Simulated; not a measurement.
The numbers below are computed, except where a source is named.
Q: Excited configurations of neutral thorium: one electron is placed in a higher orbital outside [Rn] 6d1 7s2. The ground configuration is [Rn] 6d2 7s2. Code: a radial shooting solver on a logarithmic mesh with Libxc functionals. Model: Dirac Kohn-Sham, LDA (Slater exchange, Perdew-Wang correlation), spin-unpolarised, spherical densities, finite nucleus; open shells are shared between the two j in proportion to 2j + 1; Fermi nuclear charge, rms radius 5.7848 fm. Excitation = E - E(ground); binding = E(ion) - E, where the ion is the core of charge +1; n* = 1/sqrt(2 binding) in atomic units, and the quantum defect is n - n*. Eigenvalue and <r> are those of j = l + 1/2.

| outer orbital | excitation (eV) | binding (eV) | n* | quantum defect | eigenvalue (eV) | <r> (bohr) |
|---|---|---|---|---|---|---|
| 5f | 0.301 | 6.040 | 1.501 | 3.499 | -1.092 | 1.849 |
| 7p | 2.230 | 4.110 | 1.819 | 5.181 | -1.934 | 5.656 |
| 7d | 4.767 | 1.573 | 2.941 | 4.059 | -0.723 | 10.93 |
| 7f | 5.663 | 0.678 | 4.480 | 2.520 | -0.373 | 26.97 |

Estimate the row for 6f.

A: excitation (eV) 5.394; binding (eV) 0.947; n* 3.791; quantum defect 2.209; eigenvalue (eV) -0.421; <r> (bohr) 16.22. The Delta-SCF ionisation energy is 6.340 eV (NIST Atomic Spectra Database: 6.307 eV, measured). Self-interaction in the functional shifts the binding energies and quantum defects, so they are the method's values and not measured ones. Spin polarisation and multiplet splitting are left out, so open shells lie too high by an amount that depends on their filling. Sharing an open shell by 2j + 1 raises it above the true ground level by a part of the spin-orbit splitting, which enters the differences from NIST.

Beside tabulated values, note that spin-unpolarised runs miss the spin-polarisation part of the exchange energy of open shells.

Run times: 7 timed runs behind this took 0.23 to 0.33 s of wall time each (median 0.27 s), on one thread (processor not recorded).
